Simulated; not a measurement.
The neptunium ion Np2+, 91 electrons, occupied as [Rn] 5f5. Method: Dirac Kohn-Sham, PBE, spin-unpolarised, spherical densities, finite nucleus; open shells fill j = l - 1/2 first; Fermi nuclear charge, rms radius 5.7436 fm; computed with a radial shooting solver on a logarithmic mesh with Libxc functionals.

Radial electron density D(r) = 4 pi r^2 rho(r):

r (bohr)  D(r) (e/bohr)
0.002377          67.54
0.002745          77.96
0.003195          89.65
0.00369           101.1
0.004296          113.0
0.004961          123.5
0.005776          133.1
0.00667           140.0
0.007765          144.3
0.008968          145.1
0.01044           142.6
0.01206           138.0
0.01392           132.4
0.01621           128.0
0.01872           127.3
0.02179           132.4
0.02517           142.9
0.0293            157.8
0.03384           171.5
0.0394            179.9
0.0455            178.5
0.05297           167.6
0.06117           154.2
0.07121           145.9
0.08224           149.9
0.09574           163.8
0.1106            174.8
0.1287            170.7
0.1487            149.5
0.1731            122.2
0.1999            109.0
0.2327            114.5
0.2687            125.5
0.3103            124.2
0.3613            102.9
0.4172            74.65
0.4857            52.29
0.561             43.23
0.6531            40.18
0.7542            36.13
0.878             28.80
1.014             21.58
1.18              16.03
1.363             12.66
1.587             9.839
1.833             7.191
2.134             4.537
2.464             2.538
2.869             1.172
3.313            0.4860
3.857            0.1650
4.455           0.05160
5.186           0.01312
5.989          0.003096

D(r) has 4 maxima, at r = 0.00869, 0.0413, 0.116, 0.286 bohr, and minima at 0.0178, 0.0729, 0.205 bohr, inside which lie 2.08, 10.87, 30.13 electrons.

The calculation behind this needed 0.25 s on one thread (processor not recorded).
